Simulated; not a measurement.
Computed with an electronic-structure code on PBE0-D4/def2-TZVP structures; ΔE is electronic, products minus reactants. CBS: MP2 limit from def2 TZ/QZ plus the TZ coupled-cluster correction, frozen cores. DFT in def2-TZVPP. Scalar relativity is left out up to krypton. One conformer a species, not always the lowest. Close contacts that the SMILES don't draw, and that count in the energies: S···B 2.17 Å in `CBC(F)S`.

Reaction (redistribution): `BC(F)BC` + `[OH][Zn][SH]` → `[BH2][Zn][OH]` + `CBC(F)S`

```json
{"species": "`BC(F)BC`", "PBE-D4 energy (Eh)": "-229.72544"}
{"species": "`[OH][Zn][SH]`", "PBE-D4 energy (Eh)": "-2253.60332"}
{"species": "`[BH2][Zn][OH]`", "PBE-D4 energy (Eh)": "-1880.89687"}
{"species": "`CBC(F)S`", "PBE-D4 energy (Eh)": "-602.38158"}
```

Problem. Work out ΔE.

Solution. ΔE = (-1880.89687) + (-602.38158) − (-229.72544) − (-2253.60332) = 0.05031 Eh = +31.6 kcal/mol. CCSD(T)/CBS gives +37.2 kcal/mol.

Largest T1 diagnostic among the species: 0.017.

In def2-TZVPP, CCSD(T) changes the Hartree–Fock value by −11.4 kcal/mol (the triples alone add −2.0 kcal/mol) and MP2 changes it by −11.6 kcal/mol. The D4 term adds −1.0 kcal/mol with B3LYP and −0.5 kcal/mol with PBE0; it sums over pairs of atoms, weighted by their polarisabilities, and B3LYP, whose exchange is more repulsive, gets the larger term. From PBE to PBE0 (25 % exact exchange), in def2-TZVPP and without D4, ΔE moves by +3.3 kcal/mol.

B3LYP here is the variant with VWN-RPA as its local correlation; programs differ in this.

Wall-clock times of runs on species here (5 to 12 atoms): PBE-D4/def2-TZVPP single point (4 runs), 2 to 3.3 s each on 2 to 4 threads; PBE0-D4/def2-TZVPP single point (4 runs), 2.1 to 2.9 s each on 2 to 4 threads; PBE0-D4/def2-TZVP vibrational analysis (2 runs), 43 to 62 s each on 2 threads; CCSD(T)/def2-TZVPP single point (2 runs), 2.2 to 2.9 min each on 4 threads. They ran on various AMD EPYC and Arm Neoverse processors. The hosts were shared, and the program was a development build.
